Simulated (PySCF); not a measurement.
C10H10Os, neutral, multiplicity 1. Atoms are numbered in the order given.

```xyz
21

Os     0.0000     0.0000     0.0000
C      0.3766     1.1591     1.8188
C      1.2188     0.0000     1.8188
C      0.3766    -1.1591     1.8188
C     -0.9860    -0.7164     1.8188
C     -0.9860     0.7164     1.8188
H      0.7129     2.1942     1.8365
H      2.3072     0.0000     1.8365
H      0.7129    -2.1942     1.8365
H     -1.8665    -1.3561     1.8365
H     -1.8665     1.3561     1.8365
C      0.3766    -1.1591    -1.8188
C      1.2188     0.0000    -1.8188
C      0.3766     1.1591    -1.8188
C     -0.9860     0.7164    -1.8188
C     -0.9860    -0.7164    -1.8188
H      0.7129    -2.1942    -1.8365
H      2.3072     0.0000    -1.8365
H      0.7129     2.1942    -1.8365
H     -1.8665     1.3561    -1.8365
H     -1.8665    -1.3561    -1.8365
```

Geometry optimised at PBE0-D3(BJ)/def2-SVP. The spin state was assumed, not searched. The isomer is the one that the SMILES or the coordinates give; other isomers of the formula were not compared. The def2 effective core potentials stand for the cores of Os; spin–orbit coupling is left out.

Computed with TDA-B3LYP/def2-SVP in PySCF.

Vertical excitations; the highest root listed may be one member of a degenerate set. The molecule is in vacuum. State labels are in the subgroup C2v.

```json
[
 {"state": "S1", "symmetry": "A2", "energy (eV)": "4.62", "λ (nm)": "269", "f": "0.000", "main pairs": "HOMO−2→LUMO (degenerate set)"},
 {"state": "S2", "symmetry": "B2", "energy (eV)": "4.62", "λ (nm)": "269", "f": "0.000", "main pairs": "HOMO−2→LUMO+1 (degenerate set)"},
 {"state": "S3", "symmetry": "A2", "energy (eV)": "4.68", "λ (nm)": "265", "f": "0.000", "main pairs": "HOMO→LUMO+1, HOMO−1→LUMO (degenerate set)"},
 {"state": "S4", "symmetry": "B2", "energy (eV)": "4.68", "λ (nm)": "265", "f": "0.000", "main pairs": "HOMO→LUMO, HOMO−1→LUMO+1 (degenerate set)"},
 {"state": "S5", "symmetry": "A2", "energy (eV)": "5.19", "λ (nm)": "239", "f": "0.000", "main pairs": "HOMO→LUMO+1, HOMO−1→LUMO, HOMO−2→LUMO (degenerate set)"},
 {"state": "S6", "symmetry": "B2", "energy (eV)": "5.19", "λ (nm)": "239", "f": "0.000", "main pairs": "HOMO−1→LUMO+1, HOMO→LUMO, HOMO−2→LUMO+1 (degenerate set)"},
 {"state": "T1", "symmetry": "A2", "energy (eV)": "4.22", "λ (nm)": "294", "f": "0", "main pairs": "HOMO−2→LUMO, HOMO−1→LUMO, HOMO→LUMO+1 (degenerate set)"},
 {"state": "T2", "symmetry": "B2", "energy (eV)": "4.22", "λ (nm)": "294", "f": "0", "main pairs": "HOMO−2→LUMO+1, HOMO−1→LUMO+1, HOMO→LUMO (degenerate set)"}
]
```
Triplets are in the Tamm–Dancoff approximation.
